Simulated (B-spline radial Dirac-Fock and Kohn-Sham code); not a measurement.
# X-ray scattering factor of O³⁺

System: the O³⁺ ion in the configuration 1s2 2s2 2p1.

Input of the calculation (task.json; shells as n, l, electrons):

```json
{"items": [{
  "Z": 8,
  "q": 3,
  "cfg": [[1, 0, 2], [2, 0, 2], [2, 1, 1]],
  "A": 16,
  "rrms": 2.6991,
  "do": ["scatter"],
  "s": [0.0, 0.03, 0.04, 0.06, 0.07, 0.1, 0.12, 0.16, 0.2, 0.26, 0.34, 0.43, 0.56, 0.72, 0.93, 1.19, 1.53, 1.97, 2.54, 3.27, 4.21, 5.41, 6.97],
  "pz": [0, 0.1, 0.2, 0.3, 0.4, 0.5, 0.6, 0.8, 1.0, 1.2, 1.4, 1.6, 1.8, 2.0, 2.5, 3.0, 4.0, 5.0, 7.0, 10.0, 15.0, 20.0, 30.0, 40.0, 60.0, 100.0],
  "hv_scatter": [1000, 10000, 17479.3, 50000, 100000, 200000, 500000, 1000000]
}]}
```

Run with: `python xray_run.py task.json out`

The computed values come from a radial atomic solver: relativistic Hartree-Fock (Dirac-Fock) wave functions, averaged over the configuration. f₀ is the Fourier transform of the spherical electron density, S the Waller-Hartree incoherent function, and s = sin θ/λ.

```tsv
s (Å⁻¹)	f₀	S
0	5.000	0.000
0.03	4.978	0.037
0.04	4.960	0.065
0.06	4.912	0.145
0.07	4.880	0.195
0.1	4.761	0.385
0.12	4.662	0.537
0.16	4.426	0.887
0.2	4.152	1.264
0.26	3.708	1.816
0.34	3.129	2.423
0.43	2.578	2.888
0.56	2.031	3.271
0.72	1.670	3.546
0.93	1.440	3.834
1.19	1.244	4.150
1.53	0.996	4.478
1.97	0.708	4.744
2.54	0.439	4.902
3.27	0.241	4.971
4.21	0.118	4.993
5.41	0.053	4.999
6.97	0.022	5.000
```

f₀ starts at the number of electrons, 5, and has fallen to half at s ≈ 0.45 Å⁻¹. The sum of ⟨r²⟩ over the electrons is 3.386 bohr².
